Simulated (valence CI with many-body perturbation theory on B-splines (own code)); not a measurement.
Hyperfine factors and g values of Rn XLVI

Computed by configuration interaction combined with many-body perturbation theory (CI+MBPT): five valence electrons over a frozen Dirac-Fock core [Kr], a basis of 7 s, 7 p, 8 d, 6 f, 4 g, 1 h functions for each j, with the one-electron correlation potential Σ1, the two-electron term Σ2, the three-electron term Σ3, Breit, model QED; selected CI, second order for the rest (own B-spline code, finite nucleus).

The last digits are not significant, and no measured levels were compared; by estimate large intervals hold to a few tenths of a per cent, small ones and those within an open d or f shell to about a per cent. The list stops below the first excitations out of the core. Only levels of the ground parity were solved; by the run's estimate the other parity begins above the list, which can be wrong where configurations are misplaced.

A/g_I is the dipole constant over the nuclear g factor μ/I (μ in nuclear magnetons, uniformly magnetised nucleus), B/Q the quadrupole constant per barn. Both hold the static response of the core; the bare values leave it out. Large factors of s and p1/2 electrons are usually good to 5 to 10 %; those of open d and f shells near neutrality can be off by tens of per cent, and small factors of p3/2, d and f electrons come from cancelling terms and can be off by a factor of two or in sign, in half-filled shells by more. B is blank for J = 1/2, where it vanishes, and for nearly pure S terms. Energies count from the lowest level.

Levels are named by their leading jj configuration (3d3/2^4 stands for four electrons in 3d with j = 3/2), which in mixed levels can hold well under half, so a name can repeat and another be missing. Letters in brackets count levels of one name in rising energy.

| Level | E (cm⁻¹) | g | A/g_I (MHz) | A/g_I bare | B/Q (MHz/b) | B/Q bare |
| --- | --- | --- | --- | --- | --- | --- |
| (4d3/2^4 4d5/2) J=5/2 | 0 | 1.266 | 16500 | 17300 | 34900 | 33600 |
| (4d3/2^3 4d5/2^2) J=5/2 [a] | 270900 | 1.336 | 9040 | 10200 | 12100 | 11600 |
| (4d3/2^3 4d5/2^2) J=7/2 [a] | 316060 | 1.169 | 19500 | 19900 | 40900 | 39500 |
| (4d3/2^3 4d5/2^2) J=3/2 [a] | 322170 | 1.144 | 25800 | 26100 | 31500 | 30400 |
| (4d3/2^3 4d5/2^2) J=11/2 | 325670 | 1.100 | 26200 | 26300 | -3330 | -3470 |
| (4d3/2^3 4d5/2^2) J=9/2 | 343640 | 1.134 | 23100 | 23400 | 39000 | 37600 |
| (4d3/2^3 4d5/2^2) J=5/2 [b] | 357080 | 1.127 | 24100 | 24400 | -2900 | -2750 |
| (4d3/2^3 4d5/2^2) J=1/2 | 370920 | 1.758 | -15800 | -12900 |  |  |
| (4d3/2^3 4d5/2^2) J=7/2 [b] | 373230 | 1.067 | 29000 | 28900 | -45000 | -43500 |
| (4d3/2^3 4d5/2^2) J=3/2 [b] | 440160 | 0.801 | 46600 | 45400 | -42100 | -40700 |
| (4d3/2^2 4d5/2^3) J=5/2 [a] | 582640 | 1.326 | 6210 | 7250 | 1960 | 1910 |
| (4d3/2^2 4d5/2^3) J=7/2 [a] | 617110 | 1.213 | 16700 | 17200 | -1400 | -1360 |
| (4d3/2^2 4d5/2^3) J=11/2 | 623010 | 1.094 | 25400 | 25500 | 523 | 524 |
| (4d3/2^2 4d5/2^3) J=9/2 [a] | 628670 | 1.145 | 21800 | 22100 | -3330 | -3230 |
| (4d3/2^2 4d5/2^3) J=1/2 [a] | 642790 | 0.443 | 76600 | 73900 |  |  |
| (4d3/2^2 4d5/2^3) J=13/2 | 646190 | 1.071 | 27500 | 27500 | -16.5 | 1.21 |
| (4d3/2^2 4d5/2^3) J=3/2 [a] | 651100 | 1.166 | 21100 | 21400 | 553 | 506 |
| (4d3/2^2 4d5/2^3) J=5/2 [b] | 654360 | 1.020 | 31100 | 30900 | -3510 | -3360 |
| (4d3/2^2 4d5/2^3) J=9/2 [b] | 678220 | 1.106 | 24800 | 25000 | 860 | 834 |
| (4d3/2^2 4d5/2^3) J=7/2 [b] | 685790 | 0.986 | 34100 | 33700 | -1590 | -1530 |
| (4d3/2^2 4d5/2^3) J=5/2 [c] | 691130 | 1.053 | 28600 | 28500 | 3110 | 2970 |
| (4d3/2^2 4d5/2^3) J=3/2 [b] | 692410 | 0.863 | 42700 | 41800 | 2850 | 2810 |
| (4d3/2^2 4d5/2^3) J=1/2 [b] | 715620 | 1.753 | -21500 | -18600 |  |  |
| (4d3/2^2 4d5/2^3) J=7/2 [c] | 719110 | 1.033 | 30700 | 30500 | 1470 | 1420 |
| (4d3/2^2 4d5/2^3) J=9/2 [c] | 751300 | 1.104 | 24900 | 25100 | 10000 | 9730 |
| (4d3/2^2 4d5/2^3) J=3/2 [c] | 803750 | 1.184 | 19400 | 19900 | -8310 | -8070 |
| (4d3/2^2 4d5/2^3) J=5/2 [d] | 821040 | 1.182 | 19400 | 19800 | 7410 | 7190 |
| (4d3/2 4d5/2^4) J=5/2 [a] | 936140 | 1.248 | 11000 | 11700 | -14700 | -14100 |
| (4d3/2 4d5/2^4) J=7/2 [a] | 972200 | 1.185 | 18900 | 19400 | -45200 | -43700 |
| (4d3/2 4d5/2^4) J=3/2 [a] | 982000 | 1.008 | 28400 | 28100 | -32800 | -31700 |
| (4d3/2 4d5/2^4) J=11/2 | 982510 | 1.074 | 26700 | 26700 | 2910 | 3090 |
| (4d3/2 4d5/2^4) J=9/2 | 1005600 | 1.118 | 23500 | 23600 | -46500 | -44900 |
| (4d3/2 4d5/2^4) J=5/2 [b] | 1022000 | 1.110 | 24000 | 24200 | 7400 | 7140 |
| (4d3/2 4d5/2^4) J=7/2 [b] | 1034500 | 1.020 | 30300 | 30000 | 50900 | 49200 |
| (4d3/2 4d5/2^4) J=1/2 | 1057600 | 1.358 | -9000 | -7870 |  |  |
| (4d3/2 4d5/2^4) J=3/2 [b] | 1121300 | 0.857 | 45600 | 44700 | 48300 | 46800 |

The run behind this took 4.1 min (wall time) on one thread of Arm Neoverse V1. The host was shared with other jobs.
